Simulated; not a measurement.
The input (input.yaml):

```yaml
crystal:
  periodic: [false, false, false]
  atoms:
    - { symbol: Ga, position_ang: [0.0, 0.0, 0.0] }
    - { symbol: O, position_ang: [0.0, 0.0, 2.14] }
    - { symbol: H, position_ang: [-0.9095, -0.2814, 2.4771] }
    - { symbol: "N", position_ang: [1.6714, 0.0, -0.965] }
    - { symbol: H, position_ang: [2.138, -0.9179, -1.2168] }
    - { symbol: H, position_ang: [2.1227, 0.9179, -1.2432] }
    - { symbol: "N", position_ang: [-1.6714, 0.0, -0.965] }
    - { symbol: H, position_ang: [-2.3403, -0.8164, -0.8664] }
    - { symbol: H, position_ang: [-1.9204, 0.8164, -1.5936] }
    - { symbol: Cl, position_ang: [0.1138, 2.4077, 0.8009] }
    - { symbol: H, position_ang: [0.0599, 1.267, 1.9489] }
basis:
  gaussian: { orbitals: def2-SVP }
hamiltonian:
  xc: revpbe
relax:
  f_tol: 0.15
  max_steps: 25
  restrain:
    - { distance: [0, 9], at: 2.24, k: 30.0 }
    - { distance: [10, 1], at: 1.01, k: 30.0 }
    - { distance: [0, 1], at: 2.99, k: 30.0 }
    - { distance: [10, 9], at: 2.57, k: 30.0 }
```

Run as:

```bash
$ dft run input.yaml --threads 4 --pin off --max-ram 5120MiB --backend cpu --events-out ev --progress --plain --runs-dir out
```

Hardware: 4 threads of Intel(R) Xeon(R) Platinum 8375C CPU @ 2.90GHz (Ice Lake) (shared host).

Question: Roughly how long does this run take, and how much memory?

Answer: 17 s, with a peak of 0.21 GiB, for 14 ionic steps.
